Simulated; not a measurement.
Values are calculated unless marked as measured or tabulated.
Problem. Species: Th XLI. Configuration: [Kr] 4d10 4f4. Level of theory: Dirac Kohn-Sham, BLYP, spin-unpolarised, spherical densities, finite nucleus; open shells fill j = l - 1/2 first; Fermi nuclear charge, rms radius 5.7848 fm (a radial shooting solver on a logarithmic mesh with Libxc functionals). Some entries of the table are withheld. Estimate them.

| orbital | occ. | eigenvalue (eV) | <1/r> (bohr^-1) |
|---|---|---|---|
| 1s1/2 | 2 | (1) | 117.8 |
| 2s1/2 | 2 | -21933.84 | 29.66 |
| 2p1/2 | 2 | -21213.32 | 29.64 |
| 2p3/2 | 4 | -17779.21 | 22.22 |
| 3s1/2 | 2 | (2) | 10.87 |
| 3p1/2 | 2 | -6358.720 | (3) |
| 3p3/2 | 4 | -5564.117 | (4) |
| 3d3/2 | 4 | -5036.476 | 8.721 |
| 3d5/2 | 6 | -4873.145 | 8.319 |
| 4s1/2 | 2 | -2741.551 | 4.906 |
| 4p1/2 | 2 | -2593.974 | (5) |
| 4p3/2 | 4 | -2360.569 | (6) |
| 4d3/2 | 4 | -2125.340 | (7) |
| 4d5/2 | 6 | -2079.056 | (8) |
| 4f5/2 | 4 | -1786.628 | 3.679 |
| 4f7/2 | 0 | -1773.189 | 3.629 |

Solution. 
(1) 1s1/2 eigenvalue (eV): -111294.9
(2) 3s1/2 eigenvalue (eV): -6687.291
(3) 3p1/2 <1/r> (bohr^-1): 10.78
(4) 3p3/2 <1/r> (bohr^-1): 8.832
(5) 4p1/2 <1/r> (bohr^-1): 4.816
(6) 4p3/2 <1/r> (bohr^-1): 4.155
(7) 4d3/2 <1/r> (bohr^-1): 4.015
(8) 4d5/2 <1/r> (bohr^-1): 3.879

Run time: the run behind this took 0.12 s on one thread (processor not recorded).
